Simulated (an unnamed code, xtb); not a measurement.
PBE-D3(BJ) against PBE0-D3(BJ) for isotetrasilane (SMILES [SiH3][SiH]([SiH3])[SiH3]), multiplicity 1. Each level is taken at its own relaxed geometries (xtb for GFN2-xTB; the unnamed code for the rest; where no basis is named, def2-TZVP; DFT functionals carry a dispersion term only where D3 is named).

The structure compared is the lowest at PBE0-D3(BJ) among those that both levels reach and that pass the checks made (modes over 15 cm⁻¹, clear bonding, no singlet with degenerate open orbitals and, where defined, T1 under 0.022 for singlets or 0.03 for open shells and <S²> within 0.1 of the pure value). Its geometry at PBE0-D3(BJ):

```xyz
14

Si    -0.0853     2.0086    -0.9109
Si     0.0954     0.2507     0.6185
Si     1.9106    -1.1043     0.0426
Si    -1.8679    -1.0170     0.5906
H      1.1545     2.8308    -0.9203
H     -0.2954     1.4497    -2.2736
H     -1.2390     2.8854    -0.5737
H      0.3063     0.8053     1.9878
H      2.0467    -2.2380     0.9960
H      3.1758    -0.3218     0.0450
H      1.6946    -1.6546    -1.3226
H     -3.0437    -0.1781     0.9471
H     -2.0732    -1.5669    -0.7765
H     -1.7793    -2.1502     1.5504
```
Charge 0, spin multiplicity 1.

```csv
quantity,GFN2-xTB,PBE-D3(BJ),PBE0-D3(BJ),PBE-D3(BJ) − PBE0-D3(BJ)
mean Si–H bond (Å),1.467,1.497,1.488,+0.009
mean Si–Si bond (Å),2.328,2.345,2.337,+0.008
highest mode (cm⁻¹),2241,2169,2229,-60
harmonic zero-point energy (kcal/mol),49.75,50.70,52.32,-1.62
```

The ab initio and DFT runs are restricted. Only some starts were tried; other isomers or loose complexes may lie lower. Modes are matched by rank, not by symmetry. 

PBE0-D3(BJ) is itself an approximate functional, so these are differences between two approximations. Differences are taken before rounding.
Bonds are judged by distance (1.2 times the sum of covalent radii, 1.32 for bridging hydrogen, 1.5 where pieces are held stiffly; atoms across a flat four-ring of two O, N, S or halogen bridges, and doubly bridged s-block atoms, are not joined).
